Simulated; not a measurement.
`CCB(F)Cl` + `C[SiH](Cl)CCl` → `CCB(Cl)Cl` + `C[SiH](Cl)CF`  (redistribution)

Isolated molecules relaxed with PBE0-D4/def2-TZVP; ΔE leaves out vibrations. CBS: MP2 limit from def2 TZ/QZ plus the TZ coupled-cluster correction, frozen cores. This one scheme is used for every species. DFT in def2-TZVPP. B3LYP here is the variant with VWN-RPA as its local correlation; programs differ in this. One conformer a species, not always the lowest.

`CCB(F)Cl`:

```xyz
10

C    -1.212   -0.253   -0.232
C     0.189   -0.394    0.350
B     1.211    0.695   -0.089
F     0.881    1.674   -0.909
Cl    2.876    0.683    0.486
H    -1.665    0.701    0.047
H    -1.195   -0.294   -1.323
H    -1.870   -1.049    0.121
H     0.162   -0.393    1.448
H     0.623   -1.371    0.101
```

`C[SiH](Cl)CCl`:

```xyz
11

C     0.782    0.237   -1.358
Si   -0.543    0.473   -0.085
Cl   -2.378   -0.018   -0.898
C    -0.304   -0.659    1.394
Cl    1.250   -0.230    2.169
H     0.621    0.905   -2.206
H     0.785   -0.791   -1.727
H     1.761    0.455   -0.925
H    -0.626    1.873    0.391
H    -1.092   -0.535    2.137
H    -0.257   -1.710    1.108
```

`CCB(Cl)Cl`:

Cartesian coordinates in Å:
```
C -0.707 -1.048 -0.031
C -0.277 0.360 0.353
B 1.046 0.904 -0.261
Cl 2.034 -0.039 -1.352
Cl 1.594 2.521 0.139
H 0.046 -1.785 0.256
H -0.853 -1.139 -1.109
H -1.645 -1.320 0.458
H -0.177 0.455 1.443
H -1.060 1.090 0.104
```

`C[SiH](Cl)CF`:

Z-matrix (Å, degrees):
```
C
Si 1 1.854
H 1 1.093 2 109.5
H 1 1.092 2 111.0 3 -119.7
H 1 1.092 2 110.9 3 119.7
Cl 2 2.064 1 110.4 3 -176.0
C 2 1.889 1 111.5 3 -59.1
H 2 1.483 1 111.7 3 64.4
F 7 1.394 2 109.0 1 58.1
H 7 1.094 2 111.8 1 178.0
H 7 1.095 2 111.3 1 -61.3
```

**Question.** Is it downhill or uphill in electronic energy at CCSD(T)/CBS, and by how much? (An estimate is asked.)

**Answer.** The program gave: Uphill: ΔE = +99.0 kJ/mol.

**Question.** What do these levels give: PBE-D4, r2SCAN-D4, B3LYP-D4, ωB97X-V, ωB97M-V, B2PLYP, B3LYP, HF/def2-TZVPP, MP2/def2-TZVPP, SCS-MP2/def2-TZVPP, HF/def2-QZVPP, SCS-MP2/def2-QZVPP? (An estimate is asked.)

**Answer.** The program gave: PBE-D4 89.5, r2SCAN-D4 94.7, B3LYP-D4 94.7, ωB97X-V 93.6, ωB97M-V 96.2, B2PLYP 97.4, B3LYP 94.9, HF/def2-TZVPP 101.7, MP2/def2-TZVPP 100.4, SCS-MP2/def2-TZVPP 99.0, HF/def2-QZVPP 102.6, SCS-MP2/def2-QZVPP 100.0 kJ/mol.

Largest T1 diagnostic among the species: 0.011.

From PBE to PBE0 (25 % exact exchange), in def2-TZVPP and without D4, ΔE moves by +3.8 kJ/mol.

Wall-clock times of runs on species here (10 to 11 atoms): PBE-D4/def2-TZVPP single point (4 runs), 1.7 to 2.6 s each on 4 threads; r2SCAN-D4/def2-TZVPP single point (4 runs), 3.2 to 4.7 s each on 4 threads; B97M-V/def2-TZVPP single point (2 runs), 6 to 8.5 s each on 4 threads; CCSD(T)/def2-QZVPP single point, 14 s on one NVIDIA H100 GPU, with 2 threads; PBE0-D4/def2-TZVP relaxation (4 runs), 18 to 32 s each on 4 threads; PBE0-D4/def2-TZVP vibrational analysis (2 runs), 88 s to 2.4 min each on 4 threads. They ran on various AMD EPYC, Arm Neoverse and Intel Xeon processors. The hosts and some GPUs were shared, so the times are rough. The program was a development build.
